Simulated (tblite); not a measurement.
Parent: `[Cl:1][Si@@H:2]1[CH2:3][O:4][CH2:5][CH2:6][O:7]1` with Cl1–Si2–C3–O4 -98°, Si2–C3–O4–C5 -53°, C3–O4–C5–C6 77°, O4–C5–C6–O7 -61°, C3H7ClO2Si.

Computed geometry: GFN2-xTB, gas phase. One conformer each, not checked by frequencies here.

```csv
coordinate of the parent,value
Cl1–Si2,2.006 Å
Si2–C3,1.915 Å
C3–O4,1.427 Å
O4–C5,1.402 Å
C5–C6,1.528 Å
C6–O7,1.406 Å
Si2–O7,1.622 Å
Cl1–Si2–C3,111.6°
Cl1–Si2–O7,109.9°
C3–Si2–O7,105.8°
Si2–C3–O4,109.4°
C3–O4–C5,113.4°
O4–C5–C6,112.2°
C5–C6–O7,111.5°
Si2–O7–C6,125.3°
```

**Question.** How does the shared frame change in `[CH3:1][CH:2]([CH3:3])[C@@H:4]1[CH2:5][O:6][CH2:7][Si@H:8]([Cl:9])[O:10]1` with C1–C2–C4–C5 179°, C2–C4–C5–O6 180°, C4–C5–O6–C7 75°, C5–O6–C7–Si8 -59°, O6–C7–Si8–Cl9 149°, C6H13ClO2Si? Atoms pair as Cl1 = Cl9, Si2 = Si8, C3 = C7, O4 = O6, C5 = C5, C6 = C4, O7 = O10 (parent first).

**Answer.** 
```json
{"parent": "Cl1–Si2", "relative": "Cl9–Si8", "value in the relative": "1.999 Å", "change": "-0.007"}
{"parent": "Si2–C3", "relative": "Si8–C7", "value in the relative": "1.908 Å", "change": "-0.007"}
{"parent": "C3–O4", "relative": "C7–O6", "value in the relative": "1.428 Å", "change": "+0.001"}
{"parent": "O4–C5", "relative": "O6–C5", "value in the relative": "1.404 Å", "change": "+0.002"}
{"parent": "C5–C6", "relative": "C5–C4", "value in the relative": "1.533 Å", "change": "+0.005"}
{"parent": "C6–O7", "relative": "C4–O10", "value in the relative": "1.414 Å", "change": "+0.008"}
{"parent": "Si2–O7", "relative": "Si8–O10", "value in the relative": "1.617 Å", "change": "-0.005"}
{"parent": "Cl1–Si2–C3", "relative": "Cl9–Si8–C7", "value in the relative": "114.6°", "change": "+3.0"}
{"parent": "Cl1–Si2–O7", "relative": "Cl9–Si8–O10", "value in the relative": "104.3°", "change": "-5.6"}
{"parent": "C3–Si2–O7", "relative": "C7–Si8–O10", "value in the relative": "104.3°", "change": "-1.5"}
{"parent": "Si2–C3–O4", "relative": "Si8–C7–O6", "value in the relative": "106.9°", "change": "-2.5"}
{"parent": "C3–O4–C5", "relative": "C7–O6–C5", "value in the relative": "113.8°", "change": "+0.4"}
{"parent": "O4–C5–C6", "relative": "O6–C5–C4", "value in the relative": "113.1°", "change": "+0.9"}
{"parent": "C5–C6–O7", "relative": "C5–C4–O10", "value in the relative": "109.4°", "change": "-2.1"}
{"parent": "Si2–O7–C6", "relative": "Si8–O10–C4", "value in the relative": "124.1°", "change": "-1.2"}
```

Of the parent's bonds, Cl1–Si2, Si2–C3 and C6–O7 change most and about equally (-0.007 to +0.008 Å). Bonds of the relative outside the shared frame: C1–C2 1.528, C2–C3 1.526, C2–C4 1.535 Å. Point group C1 → C1.

**Question.** How does the shared frame change in `[CH2:1]=[CH:2][C@@H:3]1[CH2:4][O:5][CH2:6][Si@@H:7]([Cl:8])[O:9]1` with C1–C2–C3–C4 135°, C2–C3–C4–O5 -64°, C3–C4–O5–C6 -75°, C4–O5–C6–Si7 57°, O5–C6–Si7–Cl8 -147°, C5H9ClO2Si? Atoms pair as Cl1 = Cl8, Si2 = Si7, C3 = C6, O4 = O5, C5 = C4, C6 = C3, O7 = O9 (parent first).

**Answer.** 
| parent | relative | value in the relative | change |
| --- | --- | --- | --- |
| Cl1–Si2 | Cl8–Si7 | 2.000 Å | -0.006 |
| Si2–C3 | Si7–C6 | 1.910 Å | -0.005 |
| C3–O4 | C6–O5 | 1.428 Å | +0.001 |
| O4–C5 | O5–C4 | 1.400 Å | -0.002 |
| C5–C6 | C4–C3 | 1.540 Å | +0.012 |
| C6–O7 | C3–O9 | 1.407 Å | +0.001 |
| Si2–O7 | Si7–O9 | 1.622 Å | 0.000 |
| Cl1–Si2–C3 | Cl8–Si7–C6 | 113.9° | +2.3 |
| Cl1–Si2–O7 | Cl8–Si7–O9 | 104.1° | -5.8 |
| C3–Si2–O7 | C6–Si7–O9 | 104.9° | -0.9 |
| Si2–C3–O4 | Si7–C6–O5 | 107.8° | -1.6 |
| C3–O4–C5 | C6–O5–C4 | 113.1° | -0.3 |
| O4–C5–C6 | O5–C4–C3 | 113.2° | +1.0 |
| C5–C6–O7 | C4–C3–O9 | 110.0° | -1.5 |
| Si2–O7–C6 | Si7–O9–C3 | 123.4° | -1.9 |

Of the parent's bonds, C5–C6 changes most (+0.012 Å). Bonds of the relative outside the shared frame: C1=C2 1.318, C2–C3 1.502 Å. Point group C1 → C1.

**Question.** How does the shared frame change in `[Cl:1][Si@@H:2]1[CH2:3][O:4][CH2:5][C@H:6]([CH:7]2[CH2:8][CH2:9]2)[O:10]1` with C5–C6–C7–C8 86°, Cl1–Si2–C3–O4 -149°, Si2–C3–O4–C5 58°, C3–O4–C5–C6 -75°, O4–C5–C6–C7 -178°, C6H11ClO2Si? Atoms pair as Cl1 = Cl1, Si2 = Si2, C3 = C3, O4 = O4, C5 = C5, C6 = C6, O7 = O10 (parent first).

**Answer.** 
```tsv
parent	relative	value in the relative	change
Cl1–Si2	Cl1–Si2	1.997 Å	-0.009
Si2–C3	Si2–C3	1.911 Å	-0.004
C3–O4	C3–O4	1.429 Å	+0.002
O4–C5	O4–C5	1.402 Å	0.000
C5–C6	C5–C6	1.534 Å	+0.006
C6–O7	C6–O10	1.416 Å	+0.010
Si2–O7	Si2–O10	1.619 Å	-0.003
Cl1–Si2–C3	Cl1–Si2–C3	114.1°	+2.5
Cl1–Si2–O7	Cl1–Si2–O10	104.8°	-5.1
C3–Si2–O7	C3–Si2–O10	104.6°	-1.2
Si2–C3–O4	Si2–C3–O4	107.6°	-1.8
C3–O4–C5	C3–O4–C5	113.3°	-0.1
O4–C5–C6	O4–C5–C6	113.1°	+0.9
C5–C6–O7	C5–C6–O10	109.9°	-1.6
Si2–O7–C6	Si2–O10–C6	123.0°	-2.3
```

Of the parent's bonds, Cl1–Si2 and C6–O7 change most and about equally (-0.009 to +0.010 Å). Bonds of the relative outside the shared frame: C6–C7 1.508, C7–C8 1.499, C8–C9 1.496, C7–C9 1.500 Å. Point group C1 → C1.

**Question.** How does the shared frame change in `[CH3:1][O:2][C@@H:3]1[CH2:4][O:5][CH2:6][Si@@H:7]([Cl:8])[O:9]1` with C1–O2–C3–C4 -173°, O2–C3–C4–O5 -164°, C3–C4–O5–C6 79°, C4–O5–C6–Si7 -51°, O5–C6–Si7–Cl8 -112°, C4H9ClO3Si? Atoms pair as Cl1 = Cl8, Si2 = Si7, C3 = C6, O4 = O5, C5 = C4, C6 = C3, O7 = O9 (parent first).

**Answer.** 
```csv
parent,relative,value in the relative,change
Cl1–Si2,Cl8–Si7,1.992 Å,-0.014
Si2–C3,Si7–C6,1.914 Å,-0.001
C3–O4,C6–O5,1.428 Å,+0.001
O4–C5,O5–C4,1.396 Å,-0.006
C5–C6,C4–C3,1.537 Å,+0.009
C6–O7,C3–O9,1.399 Å,-0.007
Si2–O7,Si7–O9,1.622 Å,0.000
Cl1–Si2–C3,Cl8–Si7–C6,114.9°,+3.3
Cl1–Si2–O7,Cl8–Si7–O9,103.5°,-6.4
C3–Si2–O7,C6–Si7–O9,104.1°,-1.7
Si2–C3–O4,Si7–C6–O5,108.0°,-1.4
C3–O4–C5,C6–O5–C4,113.3°,-0.1
O4–C5–C6,O5–C4–C3,112.9°,+0.7
C5–C6–O7,C4–C3–O9,111.9°,+0.4
Si2–O7–C6,Si7–O9–C3,125.5°,+0.2
```

Of the parent's bonds, Cl1–Si2 changes most (-0.014 Å). Bonds of the relative outside the shared frame: C1–O2 1.417, O2–C3 1.385 Å. Point group C1 → C1.

Run times: 5 timed runs behind this (GFN2-xTB geometry optimisation; inputs of 14 to 23 atoms) took 0.49 to 1.8 s of wall time each (median 1 s), on one thread of Intel Xeon 6975P-C. The hosts were shared, so the times are rough.
